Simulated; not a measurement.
A set of 12 reactions (hydrolysis), with CCSD(T)/CBS values in kJ/mol:

```tsv
reaction	ΔE
`O[Si](O)(S)[TeH]` + H₂O → `O[Si](O)(O)S` + H₂Te	-52.1
`N[SiH](F)[SiH2]F` + H₂O → `O[SiH](F)[SiH2]F` + NH₃	-35.2
`CC[SiH2]I` + H₂O → `CC[SiH2]O` + HI	7.6
`BB(C)BCl` + H₂O → `BB(C)O` + `BCl`	-120.4
`OB[TeH]` + H₂O → `OBO` + H₂Te	-83.4
`CO[SiH](N)F` + H₂O → `CO[SiH](O)F` + NH₃	-45.6
`[F][Ti]([F])([F])[Br]` + H₂O → `[OH][Ti]([F])([F])[Br]` + H–F	30.7
`[SiH3][GeH2][CH2]S` + H₂O → `O[CH2][GeH2][SiH3]` + H₂S	61.6
`[F][Ti]([F])([F])[Br]` + H₂O → `[OH][Ti]([F])([F])[F]` + HBr	21.3
`OB(F)[NH][AlH2]` + H₂O → `OB(O)F` + `[NH2][AlH2]`	-24.0
`O[SiH](O)O[Si](F)(F)F` + H₂O → `O[SiH](O)O` + `O[Si](F)(F)F`	22.5
`BBC(=N)O` + H₂O → `BBO` + `N=CO`	-133.4
```

Computed with an electronic-structure code on PBE0-D4/def2-TZVP structures; ΔE is electronic, products minus reactants. CBS: MP2 limit from def2 TZ/QZ plus the TZ coupled-cluster correction, frozen cores. This one scheme is used for every species. Functionals use def2-TZVPP. B3LYP here is the variant with VWN-RPA as its local correlation; programs differ in this. Elements past krypton have def2 core potentials. For Br, Ge, I, Te, Ti outer-core shells are correlated without core-valence functions, which leaves a few kJ/mol of doubt a bond. Scalar relativity is left out up to krypton. Each species was taken in one conformer, which may not be the lowest.

(1) Give the mean, mean absolute and largest difference (level minus CCSD(T)/CBS, kJ/mol) for: PBE-D4, r2SCAN-D4, PBE0-D4, B3LYP-D4, ωB97X-V, B2PLYP, PBE0, HF/def2-TZVPP, MP2/def2-TZVPP, SCS-MP2/def2-TZVPP, CCSD(T)/def2-TZVPP, MP2/def2-QZVPP, MP2/CBS(def2), CCSD/CBS(def2). (An estimate is asked.)

The largest T1 diagnostic in the set is 0.023, for `[OH][Ti]([F])([F])[F]` (customary mark 0.02).

CCSD(T)/CBS is a level of theory with its own doubt, and the functionals carry their triple-zeta basis error, so these figures describe this set and don't rank the functionals.

## Answers

(1) The calculation gave: 
```
             level   mean  mean absolute  largest
            PBE-D4    2.3            5.0     13.5
         r2SCAN-D4   -2.5            5.6     12.0
           PBE0-D4    0.9            3.1      7.9
          B3LYP-D4   -3.8            5.1    -11.2
           ωB97X-V   -5.4            6.9    -11.6
            B2PLYP   -6.8            8.0    -12.7
              PBE0   -1.9            3.9    -10.3
     HF/def2-TZVPP  -15.2           16.2    -35.2
    MP2/def2-TZVPP   -1.6            2.6     -8.5
SCS-MP2/def2-TZVPP   -5.5            5.8    -13.2
CCSD(T)/def2-TZVPP   -4.9            5.2    -11.8
    MP2/def2-QZVPP    1.3            3.1      7.8
     MP2/CBS(def2)    3.2            4.4     10.5
    CCSD/CBS(def2)   -2.0            2.2     -5.6
```

Wall-clock times of runs on species here (2 to 12 atoms): PBE-D4/def2-TZVPP single point (34 runs), 0.2 to 12 s each on 2 to 4 threads, plus one NVIDIA H100 GPU for one of the runs; B3LYP-D4/def2-TZVPP single point (34 runs), 0.25 to 8 s each on 2 to 4 threads, plus one NVIDIA H100 GPU for one of the runs; MP2/def2-QZVPP single point (23 runs), 4.2 to 33 s each on 2 to 4 threads, plus one NVIDIA H100 GPU for one of the runs; PBE0-D4/def2-TZVP vibrational analysis (30 runs), 0.8 s to 4.1 min each on 2 to 4 threads, plus one NVIDIA H100 GPU for one of the runs. They ran on various AMD EPYC, Arm Neoverse and Intel Xeon processors (where recorded). Some hosts and some GPUs were shared, and the program was a development build.
